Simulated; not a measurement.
Ideal-gas functions of CH$_{3}$BClFO, SMILES `BOC(F)Cl` at 400 K and 1 bar, from a frequency run at PBE0-D4/def2-TZVP.

Molar mass 96.3 g/mol, point group C1 (symmetry number 1), electronic degeneracy 1, moments of inertia 80.224, 164.167, 227.248 u Å². Harmonic wavenumbers (cm⁻¹, unscaled): 60, 314, 328, 383, 460, 586, 823, 980, 1045, 1095, 1145, 1225, 1321, 1361, 1382, 2578, 2702, 3108.

Use S(trans) = R[1.5 ln M + 2.5 ln T − 1.1517]; rotational temperatures θ = 24.2544 K / I; S(rot) = R[ln(√π/σ · √(T³/θAθBθC)) + 1.5]; for each mode x = 1.438777 ν̃/T, S = R[x/(eˣ − 1) − ln(1 − e⁻ˣ)] and H = RT x/(eˣ − 1); 1 cm⁻¹ = 0.0119627 kJ/mol; R = 8.31446 J/(mol·K).

Problem. By hand: the entropy, in J/(mol·K).

Solution. Translation 171.9. Rotation: θ = 0.3023, 0.1477, 0.1067 K, giving 114.2. Vibration, mode by mode: 21.08, 7.73, 7.41, 6.28, 5.02, 3.50, 1.79, 1.14, 0.94, 0.81, 0.70, 0.55, 0.42, 0.37, 0.35, 0.01, 0.01, 0.00, in all 58.1. Electronic 0.0. Sum 344.2 J/(mol·K).

Problem. By hand: H − E and G − E in kJ/mol, counted from the electronic energy.

Solution. Zero-point energy ½ × 20896 × 0.0119627 = 125.0; thermal vibration 12.6; translation, rotation and pV give 4 RT = 13.3. H − E = 150.9 kJ/mol, and G − E = 150.9 − 400 × 344.2/1000 = 13.2 kJ/mol.

Vibration gives 17 % of the entropy, 21.1 J/(mol·K) of it from the mode under 150 cm⁻¹: soft modes count most, and the harmonic formula is weakest for them. The sum counts one conformer and one mirror image; others add a mixing term.

Wall times of runs on this molecule (8 atoms): PBE0-D4/def2-TZVP relaxation, 54 s; PBE0-D4/def2-TZVP vibrational analysis, 2.7 min. They ran on 2 threads of Arm Neoverse V1. The hosts were shared with other jobs. The program was a development build.
